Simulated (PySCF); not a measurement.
**ZrEt2(OMe)2: computed shieldings and shifts**

ZrEt2(OMe)2, C6H16O2Zr, point group C1.

Geometry:
| atom | x (Å) | y (Å) | z (Å) |
| --- | --- | --- | --- |
| Zr1 | -0.146 | -0.194 | 0.175 |
| C2 | 0.038 | 0.402 | 2.324 |
| C3 | 0.388 | 1.878 | 2.508 |
| H4 | 0.833 | -0.245 | 2.749 |
| H5 | -0.882 | 0.142 | 2.883 |
| H6 | 0.590 | 2.149 | 3.560 |
| H7 | 1.289 | 2.166 | 1.938 |
| H8 | -0.427 | 2.534 | 2.162 |
| C9 | 1.886 | 0.053 | -0.724 |
| C10 | 2.037 | -0.348 | -2.190 |
| H11 | 2.584 | -0.532 | -0.089 |
| H12 | 2.174 | 1.114 | -0.580 |
| H13 | 3.059 | -0.193 | -2.580 |
| H14 | 1.797 | -1.413 | -2.347 |
| H15 | 1.361 | 0.231 | -2.842 |
| O16 | -1.329 | 1.055 | -0.688 |
| C17 | -2.310 | 1.776 | -1.344 |
| H18 | -2.558 | 1.323 | -2.320 |
| H19 | -1.977 | 2.813 | -1.529 |
| H20 | -3.239 | 1.823 | -0.747 |
| O21 | -0.587 | -2.065 | 0.103 |
| C22 | -1.070 | -3.349 | -0.075 |
| H23 | -0.258 | -4.091 | 0.019 |
| H24 | -1.525 | -3.473 | -1.074 |
| H25 | -1.839 | -3.595 | 0.680 |

GIAO calculations in PySCF 2.14.0 with density-fitted response routines on the PBE0-D3(BJ)/def2-SVP structure: isolated species, scalar relativity only through the core potential, equivalent atoms averaged; basis pcSseg-1 (def2-TZVP on Zr).

Question: Give the isotropic shieldings (ppm) with KT2, PBE0.

Answer: 
| atoms | environment | KT2 | PBE0 |
| --- | --- | --- | --- |
| O16/O21 | oxygen bonded to C, Zr | 97.4 | 123.0 |
| C17/C22 | carbon bonded to O, 3 H | 119.0 | 122.8 |
| C2/C9 | carbon bonded to C, Zr, 2 H | 135.1 | 140.0 |
| C3/C10 | carbon bonded to C, 3 H | 168.7 | 171.6 |
| H18/H19/H20/H23/H24/H25 | hydrogen on a carbon bonded to O | 26.74 | 27.08 |
| H6/H7/H8/H13/H14/H15 | hydrogen on a carbon bonded to C | 29.92 | 30.09 |
| H4/H5/H11/H12 | hydrogen on a carbon bonded to C, Zr | 30.26 | 30.68 |
| HOMO–LUMO gap (eV) | – | 3.81 | 6.11 |

Question: And the chemical shifts, against references computed in the same way?

Answer: 
```
                  atoms  nucleus, reference    KT2   PBE0
                O16/O21            17O, H2O  233.3  211.6
                C17/C22            13C, TMS   64.2   61.6
                  C2/C9            13C, TMS   48.1   44.4
                 C3/C10            13C, TMS   14.5   12.8
H18/H19/H20/H23/H24/H25             1H, TMS   4.43   4.18
   H6/H7/H8/H13/H14/H15             1H, TMS   1.26   1.17
          H4/H5/H11/H12             1H, TMS   0.92   0.59
```

Question: Which part of the shielding of O16/O21 depends on the functional?

Answer: Diamagnetic: KT2 408, PBE0 409 ppm; paramagnetic: KT2 -311, PBE0 -286 ppm. The diamagnetic part, set mainly by inner electrons, hardly moves; the paramagnetic part goes with low-lying magnetically allowed excitations and carries the spread.

Zr is described by an effective core potential, so it has no shielding of its own here; spin–orbit effects on the atoms bonded to it, which can be large, are absent, and the values of these neighbours are rough. Experimental scales use liquid or dissolved standards, which lie at an offset from isolated H2O (liquid H2O: subtract about 36 ppm).

Wall-clock times with 25 atoms in the input: PBE0/pcSseg-1 Zr:def2-TZVP NMR shielding, 3.3 min; KT2/pcSseg-1 Zr:def2-TZVP NMR shielding, 3.8 min. They ran on one thread of AMD EPYC. The times give a sense of scale, and aren't a controlled comparison. The hosts were shared with other jobs, which can slow a run.
